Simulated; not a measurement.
Ru(ring)2: binding per atom (eV) at several levels, gas phase, relaxed structures. Core potentials for Ru in the def2 sets, no spin–orbit coupling. Binding counts from free atoms in the multiplicity of their measured ground term, without zero-point energy. Singlets are spin-restricted. Names give formal oxidation states. The structures are stationary points that may keep the symmetry of their start.

| species | state | geometry | PBE-D4/def2-SVP | PBE-D4/def2-TZVP | PBE0-D4/def2-SVP | PBE0-D4/def2-TZVP |
| --- | --- | --- | --- | --- | --- | --- |
| Ru(P5)2 (P10Ru) | singlet | PBE0-D4/def2-SVP | 3.79 | 3.89 | 3.50 | 3.62 |
| Ru(C5H4NH2)2 (C10H12N2Ru) | singlet | PBE-D4/def2-SVP | 5.00 | 4.94 | 4.87 | 4.81 |
| Ru(C5H4SiH3)2 (C10H14RuSi2) | singlet | PBE-D4/def2-SVP | 4.72 | 4.68 | 4.63 | 4.59 |
| Ru(C5H4COMe)2 (C14H14O2Ru) | singlet | PBE-D4/def2-SVP | 5.21 | 5.14 | 5.08 | 5.01 |

Estimate the column for r2SCAN-D4/def2-TZVP.

Ru(P5)2 (P10Ru) 3.60; Ru(C5H4NH2)2 (C10H12N2Ru) 4.77; Ru(C5H4SiH3)2 (C10H14RuSi2) 4.57; Ru(C5H4COMe)2 (C14H14O2Ru) 4.98.

Run times: 46 timed runs behind this (inputs of 11 to 31 atoms) took 2.6 s to 2.3 min of wall time each (median 15 s), on 2 to 4 threads of various AMD EPYC, Arm Neoverse and Intel Xeon processors, plus one NVIDIA H100 GPU for 15 of the runs. The hosts and some GPUs were shared, and the program was a development build.
